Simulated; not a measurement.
Geometry (Å), basis aug-cc-pVTZ:
```xyz
4

N      0.67822     0.21322     0.19326
C     -0.46105    -0.14495    -0.13138
H     -0.64365    -1.11461    -0.61375
H     -1.33757     0.49174     0.04920
```

Output of a run of the program:

```
WARN dft: RAYON_NUM_THREADS=1 ignored (pool sized by the plan → 1); use --threads N
Functional definition: HF
integrals: 0.04 GiB planned
188 factors; integrals over basis functions are off by at most 9.4e-1 eV
304 factors; integrals over basis functions are off by at most 6.2e-1 eV
mean field: 0.17 GiB planned
mean field evaluation 1: about -2530.0099 eV, gradient 3.0e1 eV
mean field evaluation 2: about -2532.1291 eV, gradient 1.8e1 eV
mean field evaluation 4: about -2532.9818 eV, gradient 2.4e0 eV
mean field evaluation 8: about -2533.0503 eV, gradient 2.7e-6 eV
mean field -2533.05032184 eV, -93.0878823646 hartree, gradient 2.7e-6 eV, S^2 0.000000; 0 other end points of the search recorded, 0 dependent functions left out; unrestricted orbitals would lower it
2 core orbitals not correlated
reference -2533.05032184 eV, -93.0878823646 hartree; 5, 5 occupied and 131, 131 virtual orbitals, 304 factors
second order -8.36347563 eV of doubles, -0.00000000 eV of singles
Total energy: -2541.41379747 eV, -93.3952344250 hartree
```

Task: Write an input that produces this run.

Result: One answer among several that fit: 
```yaml
crystal:
  periodic: [false, false, false]
  atoms:
    - {symbol: N, position_ang: [0.67821943, 0.21322225, 0.19325834]}
    - {symbol: C, position_ang: [-0.46105180, -0.14494793, -0.13137652]}
    - {symbol: H, position_ang: [-0.64365366, -1.11460559, -0.61374944]}
    - {symbol: H, position_ang: [-1.33757157, 0.49173741, 0.04920014]}
basis:
  gaussian:
    orbitals: aug-cc-pVTZ
    fitting: {mean_field: def2-universal-jkfit, correlation: aug-cc-pVTZ-RIFIT.json}
total_charge: 1
magnetization: {spin_polarized: false}
correlation: {method: mp2, electrons: outside_noble_gas}
``` A basis named .json is the Basis Set Exchange file of that set.

Keys are those of the program.
